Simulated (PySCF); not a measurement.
B(H)3(PH3) cation (BH6P), SMILES B.P (of its parts, which are bonded in the computed structure), charge +1, multiplicity 2.

Geometry: r2SCAN-D4/def2-TZVP. The multiplicity is an assumed one; other spin states were not compared. The isomer is the one that the SMILES or the coordinates give; other isomers of the formula were not compared.

Level of theory: ωB97X/def2-TZVPD run with PySCF.

Isolated molecule, no solvent.

| Property | Result |
|---|---|
| total energy | -369.44272 hartree |
| point group | Cs |
| α spin, highest occupied and lowest empty level | -15.42 and -3.34 eV |
| β spin, highest occupied and lowest empty level | -18.40 and -7.23 eV |
| dipole moment about the centre of nuclear charge | 1.38 D |
| mean static polarisability | 38.1 bohr³ (5.65 Å³) |
| polarisability, principal values | 33.5, 35.4, 45.5 bohr³ |
| ⟨S²⟩ | 0.753 (pure state 0.75) |
